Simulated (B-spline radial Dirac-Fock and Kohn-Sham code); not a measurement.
**X-ray form factors of einsteinium in several charge states**

Method: relativistic Hartree-Fock (Dirac-Fock) wave functions, averaged over the configuration. Computed with an atomic code on a B-spline grid.

Configurations: Es¹⁵⁺ [Xe] 4f14 5d10 5f4 6s2; Es¹⁶⁺ [Xe] 4f14 5d10 5f3 6s2; Es¹⁷⁺ [Xe] 4f14 5d10 5f2 6s2; Es¹⁹⁺ [Xe] 4f14 5d10 6s2. The first column is f₀ of Es¹⁵⁺, the others are differences from it.

```tsv
s (Å⁻¹)	Es¹⁵⁺	Δ Es¹⁶⁺	Δ Es¹⁷⁺	Δ Es¹⁹⁺
0	84.000	-1.000	-2.000	-4.000
0.1	82.586	-0.919	-1.843	-3.704
0.2	78.660	-0.710	-1.435	-2.924
0.3	73.023	-0.448	-0.919	-1.926
0.4	66.640	-0.211	-0.447	-0.989
0.5	60.324	-0.045	-0.109	-0.295
0.7	49.599	+0.071	+0.140	+0.268
0.9	41.804	+0.040	+0.086	+0.189
1.1	36.048	-0.005	-0.007	-0.003
1.4	29.402	-0.027	-0.055	-0.117
```
